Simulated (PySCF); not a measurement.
Isomers of C11H9N, mass 155.073 u with the commonest isotopes. Method: PBE0-D3(BJ)/def2-SVP geometry optimisation, gas phase in PySCF 2.14.0. One conformer each, none proved a minimum here; rigid rotors.

**Question.** Order these by out-of-plane moment Σ m c² = (Ia + Ib − Ic)/2, largest first.
A. `[cH:1]1[cH:2][cH:3][c:4](-[c:5]2[cH:6][cH:7][cH:8][cH:9][n:10]2)[cH:11][cH:12]1` with C3–C4–C5–C6 3°
B. `[cH:1]1[cH:2][cH:3][c:4](-[c:5]2[cH:6][cH:7][n:8][cH:9][cH:10]2)[cH:11][cH:12]1` with C3–C4–C5–C6 -143°
C. `[cH:1]1[cH:2][cH:3][c:4](-[c:5]2[cH:6][cH:7][cH:8][n:9][cH:10]2)[cH:11][cH:12]1` with C3–C4–C5–C6 -142°

**Answer.** C (18.77 u·Å²), B (17.57 u·Å²), A (0.10 u·Å²).

**Question.** Order these by dipole moment, largest first.
A. `[cH:1]1[cH:2][cH:3][c:4](-[c:5]2[cH:6][cH:7][n:8][cH:9][cH:10]2)[cH:11][cH:12]1` with C3–C4–C5–C6 -143°
B. `[cH:1]1[cH:2][cH:3][c:4](-[c:5]2[cH:6][cH:7][cH:8][n:9][cH:10]2)[cH:11][cH:12]1` with C3–C4–C5–C6 -142°
C. `[cH:1]1[cH:2][cH:3][c:4](-[c:5]2[cH:6][cH:7][cH:8][cH:9][n:10]2)[cH:11][cH:12]1` with C3–C4–C5–C6 3°
D. `[CH2:1]=[CH:2][c:3]1[cH:4][cH:5][c:6]2[cH:7][cH:8][n:9][cH:10][c:11]2[cH:12]1` with C1–C2–C3–C4 -1°

**Answer.** A (2.69 D), D (2.47 D), B (2.26 D), C (1.74 D).

**Question.** Order these by rotational constant B, largest first.
A. `[cH:1]1[cH:2][cH:3][c:4](-[c:5]2[cH:6][cH:7][cH:8][cH:9][n:10]2)[cH:11][cH:12]1` with C3–C4–C5–C6 3°
B. `[cH:1]1[cH:2][cH:3][c:4](-[c:5]2[cH:6][cH:7][n:8][cH:9][cH:10]2)[cH:11][cH:12]1` with C3–C4–C5–C6 -143°
C. `[CH2:1]=[CH:2][c:3]1[cH:4][cH:5][c:6]2[cH:7][cH:8][n:9][cH:10][c:11]2[cH:12]1` with C1–C2–C3–C4 -1°

**Answer.** C (585.6 MHz), A (570.6 MHz), B (545.7 MHz).

```json
{"SMILES": "c1ccc(-c2ccccn2)cc1", "point group": "near Cs", "Ia (u·Å²)": "173.19", "Ib (u·Å²)": "885.68", "Ic (u·Å²)": "1058.68", "κ": "-0.92", "μa (D)": "0.93", "μb (D)": "1.48", "μc (D)": "0.04"}
{"SMILES": "c1ccc(-c2ccncc2)cc1", "point group": "C2", "Ia (u·Å²)": "171.50", "Ib (u·Å²)": "926.04", "Ic (u·Å²)": "1062.40", "κ": "-0.94", "μa (D)": "2.69", "μb (D)": "0.00", "μc (D)": "0.00"}
{"SMILES": "C=Cc1ccc2ccncc2c1", "point group": "–", "Ia (u·Å²)": "177.63", "Ib (u·Å²)": "863.03", "Ic (u·Å²)": "1040.65", "κ": "-0.92", "μa (D)": "2.09", "μb (D)": "1.32", "μc (D)": "0.00"}
{"SMILES": "c1ccc(-c2cccnc2)cc1", "point group": "C1", "Ia (u·Å²)": "173.82", "Ib (u·Å²)": "916.34", "Ic (u·Å²)": "1052.62", "κ": "-0.94", "μa (D)": "1.33", "μb (D)": "1.72", "μc (D)": "0.64"}
```

Cost: 4 timed runs behind this (PBE0-D3(BJ)/def2-SVP geometry optimisation; inputs of 21 atoms) needed 96 s to 13 min of wall time each, on 1 to 2 threads of Intel Xeon Platinum 8488C or Intel Xeon at 2.5 GHz. The hosts were shared with other jobs.
